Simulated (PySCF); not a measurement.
Electronic absorption of Cu(hfac)(C2H2)

Species: Cu(hfac)(C2H2), C7H3CuF6O2 (singlet state).
SMILES: `FC(F)(F)C1=CC(=[O]->[Cu]2(<-[CH]#[CH]->2)[O]1)C(F)(F)F`

Method: TDDFT CAM-B3LYP/def2-SVPD, vertical, gas phase, core orbitals frozen in the response in PySCF 2.14.0, density-fitted response routines. Geometry: PBE0-D3(BJ)/def2-SVP; no solvent, vibrations or thermal averaging.

**Question.** What does the calculation give for the low-lying excited states?

**Answer.** 

| state | E (eV) | E (hartree) | f | main configurations (H = HOMO, L = LUMO) |
| --- | --- | --- | --- | --- |
| S1 | 3.98 | 0.1461 | 0.0005 | H-1→L (95%) |
| S2 | 4.54 | 0.1667 | 0.192 | H→L (95%) |
| S3 | 4.88 | 0.1794 | 0.0001 | H-3→L+1 (64%), H→L+1 (32%) |
| S4 | 5.15 | 0.1892 | 0.0001 | H-2→L (71%), H-6→L (22%) |
| S5 | 5.27 | 0.1936 | 0.0083 | H-2→L+1 (83%) |
| S6 | 5.68 | 0.2087 | 0.012 | H-4→L+1 (89%) |
| S7 | 5.77 | 0.2120 | 0.0009 | H-5→L+1 (95%) |
| S8 | 5.78 | 0.2126 | 0.067 | H-3→L (88%) |
| S9 | 5.86 | 0.2154 | 0.0002 | H-4→L (81%) |
| S10 | 5.98 | 0.2199 | 0.0000 | H-6→L (57%), H-2→L (18%), H-4→L (16%) |
| S11 | 6.00 | 0.2203 | 0.243 | H-5→L (58%), H-1→L+1 (35%) |
| S12 | 6.31 | 0.2320 | 0.056 | H-1→L+1 (52%), H-5→L (39%) |
| S13 | 6.36 | 0.2336 | 0.0004 | H-1→L+2 (72%), H-7→L (15%), H-7→L+2 (10%) |
| S14 | 6.40 | 0.2352 | 0.0001 | H→L+1 (62%), H-3→L+1 (31%) |
| S15 | 6.51 | 0.2392 | 0.011 | H-3→L+2 (41%), H→L+2 (37%), H-9→L+1 (10%) |

Triplets (Tamm–Dancoff): T1 2.80 eV, H→L (96%); T2 3.69 eV, H-1→L (92%); T3 4.29 eV, H-1→L+1 (75%), H-7→L+1 (22%); T4 4.50 eV, H-3→L+1 (69%), H→L+1 (26%).

The lowest singlet comes at 312 nm (384 kJ/mol) in the ultraviolet; it is very weak; its leading configuration is HOMO-1→LUMO (95%). The most intense listed level is S11 at 6.00 eV (207 nm, f = 0.243), 2.02 eV above S1. For S1 the Löwdin share of copper is 30% in HOMO-1 and at most 16% in LUMO. The listed states span 2.53 eV, and the widest gap between neighbours is 0.56 eV (S1 to S2). Orbital energies (eV): HOMO-3 -10.14, HOMO-2 -10.13, HOMO-1 -9.23, HOMO -8.82, LUMO -1.41, LUMO+1 -0.12, LUMO+2 0.55. Of the 15 states listed, 6 reach f = 0.01 and 6 stay under 0.0005. Singlets were solved by full linear response, triplets in the Tamm–Dancoff approximation.

Time: 3.0 min wall, 6.4 min CPU (grids of density and orbitals included); peak memory 3.5 GiB. Hardware: Intel Xeon 6975P-C, 2 threads, shared host with 192 logical CPUs at a one-minute load of 57.
